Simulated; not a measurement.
All-electron atom: Eu+ in [Xe] 4f6 6s2 (not the ground configuration).

All-electron calculation, non-relativistic Kohn-Sham, PBE, spin-polarised, spherical densities, point nucleus; open shells are filled with parallel spins first (spin-orbit coupling, left out, can overturn this in heavy ions); relativity is left out, which matters for an element this heavy. Program: a radial shooting solver on a logarithmic mesh with Libxc functionals.

Energy parts (eV):
part                      energy
total                 -283703.31
kinetic                283618.14
electron-nucleus      -672265.65
Hartree                111271.12
exchange-correlation    -6326.92

Orbitals (lengths in bohr, moments of r in powers of bohr; <r^-3> diverges for s and p1/2):
| orbital | occ. | eigenvalue (eV) | <r^-3> | <r^2> |
|---|---|---|---|---|
| 1s up | 1 | -45561.65 | - | 0.0007753 |
| 1s down | 1 | -45561.65 | - | 0.0007753 |
| 2s up | 1 | -7237.623 | - | 0.01235 |
| 2s down | 1 | -7237.555 | - | 0.01235 |
| 2p up | 3 | -6880.119 | 8508 | 0.009195 |
| 2p down | 3 | -6880.082 | 8508 | 0.009194 |
| 3s up | 1 | -1599.646 | - | 0.08039 |
| 3s down | 1 | -1596.928 | - | 0.08024 |
| 3p up | 3 | -1441.202 | 1720 | 0.07540 |
| 3p down | 3 | -1438.724 | 1724 | 0.07524 |
| 3d up | 5 | -1145.928 | 293.0 | 0.06049 |
| 3d down | 5 | -1144.140 | 293.7 | 0.06032 |
| 4s up | 1 | -326.2782 | - | 0.4048 |
| 4s down | 1 | -320.9456 | - | 0.4051 |
| 4p up | 3 | -264.7886 | 378.6 | 0.4281 |
| 4p down | 3 | -259.4697 | 377.6 | 0.4286 |
| 4d up | 5 | -155.4716 | 54.28 | 0.4908 |
| 4d down | 5 | -150.1921 | 54.03 | 0.4930 |
| 5s up | 1 | -52.3572 | - | 2.292 |
| 5s down | 1 | -50.0884 | - | 2.368 |
| 5p up | 3 | -35.3365 | 54.82 | 2.872 |
| 5p down | 3 | -33.5683 | 51.15 | 2.995 |
| 4f up | 6 | -23.2837 | 8.062 | 0.8886 |
| 4f down | 0 | -18.5159 | 7.758 | 0.9820 |
| 6s up | 1 | -9.7226 | - | 15.63 |
| 6s down | 1 | -9.4931 | - | 16.18 |

The highest occupied level is 6s down at -9.493 eV. The configuration is held as typed, so some empty levels lie below it. The spin density at the nucleus is 0.654 e/bohr^3 (1s 0.004, 2s -0.304, 3s -4.218, 4s 0.920, 5s 3.839, 6s 0.413). The electron density at the nucleus is 1.779e+05 e/bohr^3. The density falls to 0.001 e/bohr^3 at r = 5.01 bohr. Spin moment in Bohr magnetons: 6.

Time and hardware: the run behind this needed 0.22 s (wall time) on one thread (processor not recorded).
